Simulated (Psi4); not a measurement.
BaF₂, charge +1, doublet, geometry from GFN2-xTB of the parent state (such geometries of metal compounds can be far from the true shape) (a state made from the parent by changing its charge; the spin is typed, not shown lowest) (core potentials on Ba).

Input for Psi4:
```
memory 2 GB

molecule {
1 2
Ba    0.18650156    0.20127267    0.18654445
F    -0.80048008    0.58592680   -1.66796607
F    -0.35997410   -1.83829010    0.50724504
}

set {
  basis def2-sv(p)
  reference uks
}

energy('pbe')
print_variables()
```

Question: What does this run give for the number of basis functions, nuclear repulsion energy, <S^2>?

Answer: 
```json
{
  "number_of_basis_functions": "58",
  "nuclear_repulsion_energy": "57.6409 Eh",
  "<S^2>": "0.753"
}
```

These values belong to the state on which the SCF converged, which isn't shown to be the lowest.
